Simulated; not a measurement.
Db, configuration [Rn] 5f14 6d2 7s2 7p1 (not the ground configuration). All-electron calculation, scalar-relativistic Kohn-Sham, PBE, spin-unpolarised, spherical densities, finite nucleus; Fermi nuclear charge, rms radius 5.96 fm (estimated from 0.836 A^(1/3) + 0.57 fm). Program: a radial shooting solver on a logarithmic mesh with Libxc functionals.

Normalised radial functions P(r) = r R(r), r in bohr:

| r | 5f | 6d | 7p |
|---|---|---|---|
| 0.001087 | 0.0000 | 0.0000 | 0.0012 |
| 0.001521 | 0.0000 | 0.0000 | 0.0019 |
| 0.002112 | 0.0000 | 0.0001 | 0.0032 |
| 0.002932 | 0.0000 | 0.0002 | 0.0052 |
| 0.004102 | 0.0000 | 0.0006 | 0.0085 |
| 0.005695 | 0.0000 | 0.0013 | 0.0134 |
| 0.007905 | 0.0002 | 0.0030 | 0.0206 |
| 0.01106 | 0.0005 | 0.0069 | 0.0303 |
| 0.01536 | 0.0016 | 0.0149 | 0.0409 |
| 0.02132 | 0.0048 | 0.0305 | 0.0486 |
| 0.02983 | 0.0145 | 0.0587 | 0.0455 |
| 0.04141 | 0.0395 | 0.0992 | 0.0225 |
| 0.05749 | 0.0983 | 0.1406 | -0.0213 |
| 0.08044 | 0.2198 | 0.1465 | -0.0626 |
| 0.1117 | 0.4063 | 0.0669 | -0.0513 |
| 0.155 | 0.5929 | -0.0945 | 0.0282 |
| 0.2169 | 0.5949 | -0.2075 | 0.0921 |
| 0.3011 | 0.2184 | -0.0876 | 0.0208 |
| 0.418 | -0.4646 | 0.2001 | -0.1137 |
| 0.585 | -1.0479 | 0.3017 | -0.0850 |
| 0.812 | -1.1275 | 0.0098 | 0.1141 |
| 1.127 | -0.8155 | -0.4285 | 0.2188 |
| 1.577 | -0.4220 | -0.6886 | 0.0670 |
| 2.19 | -0.1622 | -0.6644 | -0.2257 |
| 3.04 | -0.0440 | -0.4755 | -0.4581 |
| 4.254 | -0.0072 | -0.2516 | -0.4994 |
| 5.905 | -0.0007 | -0.0964 | -0.3667 |
| 8.197 | 0.0000 | -0.0244 | -0.1879 |
| 11.47 | 0.0000 | -0.0033 | -0.0602 |
| 15.92 | 0.0000 | -0.0002 | -0.0109 |

5f: eigenvalue -26.607 eV, 1 radial node at r = 0.338 bohr, <r> = 0.898 bohr, 90 % of the charge inside 1.40 bohr. 6d: eigenvalue -5.076 eV, 3 radial nodes at r = 0.129, 0.335, 0.818 bohr, <r> = 2.37 bohr, 90 % of the charge inside 3.73 bohr. 7p: eigenvalue -2.112 eV, 5 radial nodes at r = 0.0497, 0.140, 0.316, 0.681, 1.71 bohr, <r> = 4.74 bohr, 90 % of the charge inside 7.21 bohr.

Timing: the run behind this needed 0.23 s (wall time) on one thread (processor not recorded).
